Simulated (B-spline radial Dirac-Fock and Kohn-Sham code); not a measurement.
# Internal conversion coefficients of Ra at 157 keV

Z = 88 (radium), transition energy 157 keV. These are calculated numbers from a radial finite-basis atomic code; the model is a Dirac-Hartree-Slater potential of the neutral atom with a Latter tail (no hole, which puts coefficients of high multipoles low close above an edge), finite nucleus with surface currents. Subshells that would emit electrons below 1 keV are left out.

```tsv
subshell	electron energy (keV)	E1	E2	E5	M1	M2
K	53.08	0.127	0.244	1.83	3.50	15.3
L1	137.76	0.0155	0.0541	55.0	0.582	4.51
L2	138.52	0.00580	0.539	976	0.0685	0.618
L3	141.56	0.00475	0.321	407	0.00384	0.765
M1	152.18	0.00355	0.0147	20.2	0.138	1.16
M2	152.51	0.00140	0.143	316	0.0181	0.173
M3	153.21	0.00121	0.0894	125	0.00103	0.220
M4	153.75	5.79e-05	0.00123	67.6	4.93e-05	0.00363
M5	153.90	6.38e-05	0.000719	44.2	2.97e-05	0.000267
N1	155.79	0.000946	0.00409	6.05	0.0370	0.317
N2	155.94	0.000366	0.0381	88.6	0.00483	0.0467
N3	156.12	0.000315	0.0238	34.1	0.000272	0.0589
N4	156.36	1.67e-05	0.000363	20.8	1.45e-05	0.00109
N5	156.40	1.83e-05	0.000207	13.5	8.61e-06	7.80e-05
N6	156.70	1.24e-07	1.25e-06	0.0672	6.23e-08	6.95e-07
N7	156.70	1.55e-07	1.37e-06	0.0744	6.12e-08	4.04e-07
total		0.162	1.49	2220	4.37	23.3
```

Problem. For a pure E1 transition, what fraction of decays emits a photon?

Solution. 1/(1 + α) = 0.861 with the total α = 0.162; the total includes the outer subshells that are not listed.
